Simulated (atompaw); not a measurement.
## gold (Au): variants of one PAW (atompaw) potential

Base potential:

atompaw 4.2.0.5 input, output lines left out:

```
Au 79
LDA-PW scalarrelativistic loggrid 2001 logderivrange -10 5 376
6 6 5 4 0 0
6 0 0.5
6 1 0
0 0 0
c
c
c
c
v
v
c
c
c
v
v
c
c
v
c
2
1.75 1.65 1.60 0.95
n
n
y
0.95
n
custom polynom gramschmidtortho sinc
3 0.5 ultrasoft
1.65
1.40
1.75
1.75
1.75
1.75
```

All-electron outer shells of the reference configuration (LDA (PW92), scalar-relativistic, ld1.x):

| shell | level (eV) | outermost node (bohr) | outermost maximum (bohr) |
| --- | --- | --- | --- |
| 4d | -329.98 | 0.20 | 0.41 |
| 5s | -112.91 | 0.48 | 0.84 |
| 4f | -85.69 | – | 0.37 |
| 5p | -64.22 | 0.52 | 0.96 |
| 5d | -11.23 | 0.56 | 1.21 |
| 6s | -9.74 | 1.11 | 2.27 |
| 6p | -3.73 | 1.32 | 3.18 |

Cutoffs, loose and tight: the cutoffs (Ry, on a coarse ladder) from which the occupation-weighted sum of valence levels, in a spherical-Bessel basis at the reference potential, stays within 10 and 1 mRy of its value at 400 Ry. They see the waves, projectors and local potential, not the compensation charge or the core. A dash means not determined.

| change | outcome | cutoff, loose | cutoff, tight | bound ghosts |
| --- | --- | --- | --- | --- |
| base | generated | 50 Ry | 80 Ry | none |
| all radii scaled by about 1.21 (s 2.00, p 2.12, d 2.12 bohr); local potential ultrasoft scheme with l = 3 at 0.5 Ry, radius 1.94 bohr; augmentation sinc compensation charge, radius 2.00 bohr; PAW radius 2.12 bohr; waves and projectors: custom polynom gramschmidtortho; core correction smooth core density matched at 1.14 bohr | generated | 35 Ry | 55 Ry | none |
| local potential troulliermartins scheme with l = 3 at 0.5 Ry, radius 1.60 bohr | generated | 45 Ry | 80 Ry | none |
| wave 5s (bound): rc 1.65 bohr becomes 5s (bound): rc 1.56 bohr | generated | 50 Ry | 80 Ry | none |
| wave 5d channel at 0.95 Ry: rc 1.75 bohr becomes 5d channel at 1.5 Ry: rc 1.75 bohr | generated | 45 Ry | 80 Ry | none |
| reference 5s2 5p6 5d10 6s0.75 6p0.25 | generated | 45 Ry | 80 Ry | none |

Q: What comes out with this change to the base: wave 6p (bound): rc 1.75 bohr becomes 6p (bound): rc 1.52 bohr?

A: outcome: failed: atompaw: The overlap operator has at least one negative eigenvalue!. Cause: the overlap operator built from these waves and projectors is not positive definite.

Run times: 7 timed runs behind this (1 unconverged or failed) lasted 9 to 10 s of wall time each (median 9.7 s), on one thread (processor not recorded).
